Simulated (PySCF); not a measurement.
A PySCF script (with the pyscf-properties extension) for the NMR shieldings of `InChI=1S/CH10F2N2Si3/c2-1-7-5-8(3)4-6/h4-5,8H,1,7H2,6H3/t8-/m1/s1`, on a GFN2-xTB geometry:

```python
import basis_set_exchange as bse
import numpy as np
from pyscf import gto, dft
from pyscf.prop import nmr

atoms = """
F    -2.552472    1.249864    1.027834
C    -2.913553    0.970212   -0.276342
Si   -2.380142   -0.797861   -0.764645
N    -0.692203   -0.938791   -0.447661
Si    0.545561    0.268792   -0.464009
F     0.827574    0.722513   -1.985828
N     1.984245   -0.484044    0.096076
Si    3.618176    0.017587   -0.216459
H    -3.996168    1.105571   -0.327783
H    -2.439881    1.734520   -0.896120
H    -2.735597   -0.957049   -2.180711
H    -3.058407   -1.780901    0.083463
H    -0.348692   -1.886005   -0.431848
H     0.140935    1.483084    0.210830
H     1.859264   -1.084805    0.892903
H     4.438826   -0.918751    0.555446
H     3.860666   -0.093712   -1.651392
H     3.833107    1.396092    0.235071
"""
names = dict.fromkeys(["F", "C", "Si", "N", "H"], "pcSseg-1")
basis = {el: gto.basis.parse(bse.get_basis(n, elements=[el], fmt="nwchem")) for el, n in names.items()}
mol = gto.M(atom=atoms, basis=basis, charge=0, verbose=0)
mf = dft.RKS(mol, xc="PBE0")
mf.grids.level = 2
mf.grids.alignment = dft.numint.BLKSIZE   # the property module wants whole blocks of grid points
mf.conv_tol = 1e-9
mf.kernel()

calc = nmr.RKS(mf)   # GIAO
C = mf.mo_coeff
Co = C[:, mf.mo_occ > 0]
resp = mf.gen_response(singlet=True, hermi=2)
def vind(x):   # induced exchange potential for any number of trial vectors
    d = np.einsum("pi,xij,qj->xpq", C, 2 * x.reshape(-1, C.shape[1], Co.shape[1]), Co, optimize=True)
    return np.einsum("xpq,pi,qj->xij", resp(d - d.transpose(0, 2, 1)), C, Co, optimize=True).ravel()
mo1, _ = nmr.rhf.solve_mo1(calc, with_cphf=vind)
sigma = calc.kernel(mo1)
for i, s in enumerate(sigma):   # ppm
    print("%2d %-2s %9.2f" % (i, mol.atom_pure_symbol(i), np.trace(s) / 3))
```

Question: What does it print?

Answer: 
```
 0 F     474.41
 1 C     110.16
 2 Si    387.47
 3 N     232.88
 4 Si    379.99
 5 F     316.77
 6 N     251.81
 7 Si    406.89
 8 H      26.76
 9 H      26.58
10 H      26.88
11 H      26.76
12 H      31.08
13 H      26.70
14 H      31.72
15 H      27.07
16 H      26.85
17 H      26.88
```

These numbers come from an equivalent density-fitted implementation of the same equations, which agrees with the script to about 0.01 ppm for H and up to a few tenths of a ppm for heavy atoms, so last digits may differ.

Size and cost of the density-fitted run: 207 basis functions, 67 s wall time on 1 thread of an Arm Neoverse N1, shared host; peak memory 0.86 GiB.
